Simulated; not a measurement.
Z-matrix (Å, degrees):
```
C
C 1 1.3411
O 2 1.3481 1 128.17
H 1 1.0829 2 120.85 3 0.00
H 2 1.0836 1 121.47 4 -180.00
C 3 1.4202 2 117.38 5 -180.00
H 6 1.0869 3 106.25 2 -180.00
H 6 1.0936 7 109.77 3 -119.96
H 6 1.0936 7 109.77 8 -120.08
C 1 1.4471 4 117.36 2 -180.00
C 10 1.3357 1 125.12 4 0.00
H 11 1.0811 10 121.49 1 -179.98
H 11 1.0838 12 117.00 10 -179.96
H 10 1.0871 11 118.75 12 0.01
```
Charge 0, spin multiplicity 1.

Calculation: the program with frozen-core CCSD(T)/cc-pVTZ // B3LYP-D3(BJ)/def2-TZVP. The restricted HF reference is unstable towards unrestricted orbitals.

| Property | Result |
|---|---|
| HF energy | -268.90284 Ha |
| MP2 correlation energy | -1.05710 Ha |

Problem. Estimate the CCSD correlation energy, the (T) correction, the total energy and the T1 diagnostic.

Solution. 
| Quantity | Value |
|---|---|
| CCSD correlation energy | -1.09920 Ha |
| (T) correction | -0.04954 Ha |
| CCSD(T) total energy | -270.05157 Ha |
| T1 diagnostic | 0.012 |
